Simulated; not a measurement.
Nudged elastic band run: AlBClF$_{2}$H$_{3}$O

Input file:

```yaml
crystal:
  periodic: [false, false, false]
  atoms:
    - { symbol: B, position_ang: [0.198577, -0.41082, 0.31777] }
    - { symbol: Cl, position_ang: [-0.721038, 0.745, 1.351062] }
    - { symbol: F, position_ang: [1.399496, -0.020657, -0.108116] }
    - { symbol: F, position_ang: [-0.63814, -0.791637, -0.917723] }
    - { symbol: O, position_ang: [0.197356, -1.799596, 0.899967] }
    - { symbol: Al, position_ang: [-0.886727, -2.585558, -0.450399] }
    - { symbol: H, position_ang: [-0.060497, -3.49334, -1.435388] }
    - { symbol: H, position_ang: [-2.339031, -2.843491, 0.107482] }
    - { symbol: H, position_ang: [0.026404, -1.812602, 1.849546] }
basis:
  gaussian: { orbitals: def2-SVP }
hamiltonian:
  xc: pbe0
neb:
  order_check: false
  images: 7
  f_tol: 0.05
  max_iterations: 53
  final_atoms:
    - { symbol: B, position_ang: [0.50648955, -0.21583581, -0.72474619] }
    - { symbol: Cl, position_ang: [-0.75330186, -2.16808728, 2.65257639] }
    - { symbol: F, position_ang: [1.22232102, 0.8014862, -0.26771793] }
    - { symbol: F, position_ang: [0.37566069, -0.31643653, -2.04311894] }
    - { symbol: O, position_ang: [-0.05792489, -1.0905092, 0.11128377] }
    - { symbol: Al, position_ang: [-1.07242181, -2.55757882, 0.13144638] }
    - { symbol: H, position_ang: [-0.29573986, -3.9107113, -0.11154661] }
    - { symbol: H, position_ang: [-2.61878009, -2.30857814, -0.07014226] }
    - { symbol: H, position_ang: [-0.12990274, -1.24645011, 1.93616641] }
  initial_path:
    images:
      - { positions_ang: [[0.198577, -0.41082, 0.31777], [-0.721038, 0.745, 1.351062], [1.399496, -0.020657, -0.108116], [-0.63814, -0.791637, -0.917723], [0.197356, -1.799596, 0.899967], [-0.886727, -2.585558, -0.450399], [-0.060497, -3.49334, -1.435388], [-2.339031, -2.843491, 0.107482], [0.026404, -1.812602, 1.849546]] }
      - { positions_ang: [[0.16296248, -0.30981661, 0.25418153], [-0.56976486, 0.54360812, 1.57980943], [1.36127744, -0.02229466, -0.20765935], [-0.73650811, -0.58230139, -0.85891218], [0.1572411, -1.7602217, 0.81572618], [-0.85408886, -2.6815905, -0.41741805], [-0.05433475, -3.70627753, -1.19405503], [-2.29711975, -2.82204079, -0.15425645], [0.0067353, -1.67176594, 1.79678492]] }
      - { positions_ang: [[0.12734796, -0.20881323, 0.19059306], [-0.41849172, 0.34221624, 1.80855687], [1.32305888, -0.02393232, -0.3072027], [-0.83487622, -0.37296579, -0.80010135], [0.11712621, -1.7208474, 0.73148536], [-0.82145072, -2.77762299, -0.3844371], [-0.04817251, -3.91921505, -0.95272207], [-2.2552085, -2.80059058, -0.41599491], [-0.01293339, -1.53092988, 1.74402383]] }
      - { positions_ang: [[0.09173345, -0.10780984, 0.1270046], [-0.26721858, 0.14082436, 2.0373043], [1.28484033, -0.02556999, -0.40674605], [-0.93324433, -0.16363018, -0.74129053], [0.07701131, -1.6814731, 0.64724454], [-0.78881258, -2.87365549, -0.35145615], [-0.04201026, -4.13215258, -0.7113891], [-2.21329725, -2.77914037, -0.67773336], [-0.03260209, -1.39009382, 1.69126275]] }
      - { positions_ang: [[0.05611893, -0.00680645, 0.06341613], [-0.11594544, -0.06056752, 2.26605173], [1.24662177, -0.02720765, -0.5062894], [-1.03161244, 0.04570542, -0.6824797], [0.03689642, -1.6420988, 0.56300372], [-0.75617444, -2.96968798, -0.3184752], [-0.03584801, -4.3450901, -0.47005614], [-2.171386, -2.75769016, -0.93947181], [-0.05227078, -1.24925775, 1.63850166]] }
      - { positions_ang: [[0.16871158, -0.05906379, -0.13362445], [-0.27528455, -0.58744746, 2.3626829], [1.24054658, 0.17996581, -0.44664653], [-0.67979416, -0.04483006, -1.02263951], [0.01319109, -1.5042014, 0.45007373], [-0.83523628, -2.86666069, -0.2059948], [-0.10082098, -4.2364954, -0.38042876], [-2.28323452, -2.64541215, -0.72213942], [-0.07167877, -1.24855584, 1.71291785]] }
      - { positions_ang: [[0.28130424, -0.11132113, -0.33066503], [-0.43462365, -1.1143274, 2.45931406], [1.23447139, 0.38713928, -0.38700366], [-0.32797587, -0.13536555, -1.36279932], [-0.01051424, -1.366304, 0.33714374], [-0.91429813, -2.7636334, -0.09351441], [-0.16579394, -4.1279007, -0.29080138], [-2.39508304, -2.53313415, -0.50480704], [-0.09108676, -1.24785393, 1.78733404]] }
      - { positions_ang: [[0.39389689, -0.16357847, -0.52770561], [-0.59396276, -1.64120734, 2.55594522], [1.22839621, 0.59431274, -0.3273608], [0.02384241, -0.22590104, -1.70295913], [-0.03421956, -1.2284066, 0.22421376], [-0.99335997, -2.66060611, 0.01896599], [-0.2307669, -4.019306, -0.201174], [-2.50693157, -2.42085615, -0.28747465], [-0.11049475, -1.24715202, 1.86175022]] }
      - { positions_ang: [[0.50648955, -0.21583581, -0.72474619], [-0.75330186, -2.16808728, 2.65257639], [1.22232102, 0.8014862, -0.26771793], [0.37566069, -0.31643653, -2.04311894], [-0.05792489, -1.0905092, 0.11128377], [-1.07242181, -2.55757882, 0.13144638], [-0.29573986, -3.9107113, -0.11154661], [-2.61878009, -2.30857814, -0.07014226], [-0.12990274, -1.24645011, 1.93616641]] }
```

Run as:

```bash
$ dft run input.yaml --threads 2 --pin off --max-ram 3072MiB --backend cpu --events-out ev --progress --plain --runs-dir out
```

Output, in part (warnings, iteration lines, the closing report on the highest movable image, with atoms numbered from 0):

```
NEB end point (image 0): max|allowed force component| = 1.721e-2 eV/Å (the criterion of neb.relax_end_points is 1.000e-2)
NEB end point (image 8): max|allowed force component| = 3.041e-2 eV/Å (the criterion of neb.relax_end_points is 1.000e-2)
NEB iter   1: max|band force component| = 8.048e1 eV/Å  barrier→ = 20.1508 eV  barrier← = 19.7189 eV  Δτ_max = 0.2000 Å  (240 SCF iters)
NEB iter   2: max|band force component| = 1.176e1 eV/Å  barrier→ = 3.0739 eV  barrier← = 2.6421 eV  Δτ_max = 0.2000 Å  (239 SCF iters)
NEB iter   3: max|band force component| = 7.592e0 eV/Å  barrier→ = 1.9860 eV  barrier← = 1.5541 eV  Δτ_max = 0.1980 Å  (225 SCF iters)
NEB iter   4: max|band force component| = 4.933e0 eV/Å  barrier→ = 1.8732 eV  barrier← = 1.4413 eV  Δτ_max = 0.1623 Å  (229 SCF iters)
NEB iter   5: max|band force component| = 1.381e0 eV/Å  barrier→ = 1.6633 eV  barrier← = 1.2315 eV  Δτ_max = 0.1978 Å  (220 SCF iters)
NEB iter   6: max|band force component| = 1.027e0 eV/Å  barrier→ = 1.5993 eV  barrier← = 1.1675 eV  Δτ_max = 0.1990 Å  (206 SCF iters)
NEB iter   7: max|band force component| = 8.070e-1 eV/Å  barrier→ = 1.5674 eV  barrier← = 1.1355 eV  Δτ_max = 0.1989 Å  (202 SCF iters)
NEB iter   8: max|band force component| = 8.061e-1 eV/Å  barrier→ = 1.5651 eV  barrier← = 1.1333 eV  Δτ_max = 0.1995 Å  (205 SCF iters)
NEB iter   9: max|band force component| = 1.668e0 eV/Å  barrier→ = 1.5062 eV  barrier← = 1.0744 eV  Δτ_max = 0.1002 Å  (206 SCF iters)
NEB iter  10: max|band force component| = 1.238e0 eV/Å  barrier→ = 1.4657 eV  barrier← = 1.0339 eV  Δτ_max = 0.1005 Å  (207 SCF iters)
NEB iter  11: max|band force component| = 2.578e0 eV/Å  barrier→ = 1.3135 eV  barrier← = 0.8817 eV  Δτ_max = 0.0500 Å  (202 SCF iters)
NEB iter  12: max|band force component| = 8.341e-1 eV/Å  barrier→ = 1.2993 eV  barrier← = 0.8674 eV  Δτ_max = 0.1006 Å  (211 SCF iters)
NEB iter  13: max|band force component| = 5.650e-1 eV/Å  barrier→ = 1.2017 eV  barrier← = 0.7698 eV  CI = image 4  Δτ_max = 0.2000 Å  (210 SCF iters)
NEB iter  14: max|band force component| = 6.423e-1 eV/Å  barrier→ = 1.3830 eV  barrier← = 0.9512 eV  CI = image 4  Δτ_max = 0.2000 Å  (208 SCF iters)
NEB iter  15: max|band force component| = 5.874e-1 eV/Å  barrier→ = 1.4825 eV  barrier← = 1.0507 eV  CI = image 4  Δτ_max = 0.2000 Å  (203 SCF iters)
NEB iter  16: max|band force component| = 1.812e0 eV/Å  barrier→ = 1.5700 eV  barrier← = 1.1381 eV  CI = image 4  Δτ_max = 0.1023 Å  (205 SCF iters)
NEB iter  17: max|band force component| = 1.614e0 eV/Å  barrier→ = 1.5288 eV  barrier← = 1.0969 eV  CI = image 4  Δτ_max = 0.1005 Å  (207 SCF iters)
NEB iter  18: max|band force component| = 6.859e-1 eV/Å  barrier→ = 1.5150 eV  barrier← = 1.0832 eV  CI = image 4  Δτ_max = 0.2000 Å  (206 SCF iters)
NEB iter  19: max|band force component| = 1.640e0 eV/Å  barrier→ = 1.5015 eV  barrier← = 1.0696 eV  CI = image 4  Δτ_max = 0.1024 Å  (216 SCF iters)
NEB iter  20: max|band force component| = 7.493e-1 eV/Å  barrier→ = 1.4960 eV  barrier← = 1.0642 eV  CI = image 4  Δτ_max = 0.1953 Å  (207 SCF iters)
NEB iter  21: max|band force component| = 5.537e-1 eV/Å  barrier→ = 1.4924 eV  barrier← = 1.0606 eV  CI = image 4  Δτ_max = 0.1273 Å  (213 SCF iters)
NEB iter  22: max|band force component| = 1.988e-1 eV/Å  barrier→ = 1.4888 eV  barrier← = 1.0569 eV  CI = image 4  Δτ_max = 0.0691 Å  (212 SCF iters)
NEB iter  23: max|band force component| = 1.994e-1 eV/Å  barrier→ = 1.4866 eV  barrier← = 1.0548 eV  CI = image 4  Δτ_max = 0.0348 Å  (217 SCF iters)
NEB iter  24: max|band force component| = 1.270e-1 eV/Å  barrier→ = 1.4857 eV  barrier← = 1.0538 eV  CI = image 4  Δτ_max = 0.0346 Å  (199 SCF iters)
NEB iter  25: max|band force component| = 7.300e-2 eV/Å  barrier→ = 1.4853 eV  barrier← = 1.0535 eV  CI = image 4  Δτ_max = 0.0349 Å  (210 SCF iters)
NEB iter  26: max|band force component| = 1.854e-1 eV/Å  barrier→ = 1.4854 eV  barrier← = 1.0536 eV  CI = image 4  Δτ_max = 0.0174 Å  (194 SCF iters)
NEB iter  27: max|band force component| = 1.740e-1 eV/Å  barrier→ = 1.4852 eV  barrier← = 1.0534 eV  CI = image 4  Δτ_max = 0.0087 Å  (193 SCF iters)
NEB iter  28: max|band force component| = 9.332e-2 eV/Å  barrier→ = 1.4852 eV  barrier← = 1.0534 eV  CI = image 4  Δτ_max = 0.0087 Å  (184 SCF iters)
NEB iter  29: max|band force component| = 7.742e-2 eV/Å  barrier→ = 1.4852 eV  barrier← = 1.0534 eV  CI = image 4  Δτ_max = 0.0087 Å  (168 SCF iters)
NEB iter  30: max|band force component| = 2.212e-2 eV/Å  barrier→ = 1.4852 eV  barrier← = 1.0533 eV  CI = image 4  Δτ_max = 0.0000 Å  (367 SCF iters)
Total energy: -27302.88641987 eV, -1003.3625693691 hartree
Atom 0 at    -0.188222    -0.212416     0.127499 Å, force     0.001228     0.002075     0.000126 eV/Å
Atom 1 at     0.545532    -0.033282     2.217981 Å, force     0.000628     0.001427    -0.000475 eV/Å
Atom 2 at     0.789890     0.219577    -0.659088 Å, force    -0.000451    -0.000554    -0.001119 eV/Å
Atom 3 at    -1.363945     0.403163     0.076379 Å, force     0.000474     0.000153     0.000576 eV/Å
Atom 4 at    -0.225864    -1.647062     0.380225 Å, force    -0.003359    -0.001150     0.003466 eV/Å
Atom 5 at    -0.732808    -3.094357    -0.470366 Å, force     0.001001    -0.000095    -0.000397 eV/Å
Atom 6 at    -0.575406    -4.413547     0.372438 Å, force     0.000251    -0.000409    -0.000400 eV/Å
Atom 7 at    -1.266079    -2.897165    -1.937413 Å, force     0.000830     0.000336    -0.000185 eV/Å
Atom 8 at     0.193300    -1.337610     1.506547 Å, force    -0.000603    -0.001783    -0.001592 eV/Å
Dipole moment:    -0.178865    -0.866978    -0.240938 e Å
```

The run converged. The profile has 2 maxima (images 2, 4) with wells between them (image 3): this band takes more than one step, which may be the mechanism or a detour left from its start path. A vibrational analysis at the climbing image gives one clearly imaginary mode, 979i cm⁻¹: a first-order saddle point. The orbitals stay closed-shell, which can raise the energy where a bond breaks towards radicals; this wasn't checked here.

Final band (atoms are numbered from 1 in the order of the input):

```json
{"image": "0", "path coordinate (Å)": "0.00", "energy (kJ/mol)": "0.0", "B1–Cl2 (Å)": "1.80", "F4–Al6 (Å)": "1.87", "O5–H9 (Å)": "0.96"}
{"image": "1", "path coordinate (Å)": "1.78", "energy (kJ/mol)": "51.9", "B1–Cl2 (Å)": "1.80", "F4–Al6 (Å)": "2.01", "O5–H9 (Å)": "0.96"}
{"image": "2", "path coordinate (Å)": "3.56", "energy (kJ/mol)": "81.1", "B1–Cl2 (Å)": "1.83", "F4–Al6 (Å)": "2.96", "O5–H9 (Å)": "0.97"}
{"image": "3", "path coordinate (Å)": "5.34", "energy (kJ/mol)": "49.0", "B1–Cl2 (Å)": "1.84", "F4–Al6 (Å)": "2.24", "O5–H9 (Å)": "0.97"}
{"image": "4", "path coordinate (Å)": "7.12", "energy (kJ/mol)": "143.3", "B1–Cl2 (Å)": "2.22", "F4–Al6 (Å)": "3.60", "O5–H9 (Å)": "1.24"}
{"image": "5", "path coordinate (Å)": "8.67", "energy (kJ/mol)": "75.0", "B1–Cl2 (Å)": "3.38", "F4–Al6 (Å)": "3.50", "O5–H9 (Å)": "2.05"}
{"image": "6", "path coordinate (Å)": "10.21", "energy (kJ/mol)": "72.6", "B1–Cl2 (Å)": "3.61", "F4–Al6 (Å)": "3.37", "O5–H9 (Å)": "2.20"}
{"image": "7", "path coordinate (Å)": "11.76", "energy (kJ/mol)": "50.0", "B1–Cl2 (Å)": "3.87", "F4–Al6 (Å)": "3.43", "O5–H9 (Å)": "2.19"}
{"image": "8", "path coordinate (Å)": "13.30", "energy (kJ/mol)": "41.7", "B1–Cl2 (Å)": "4.10", "F4–Al6 (Å)": "3.44", "O5–H9 (Å)": "1.83"}
```

The run took 9.5 min on 2 threads of Arm Neoverse V2 (shared host), peak memory 0.25 GiB.
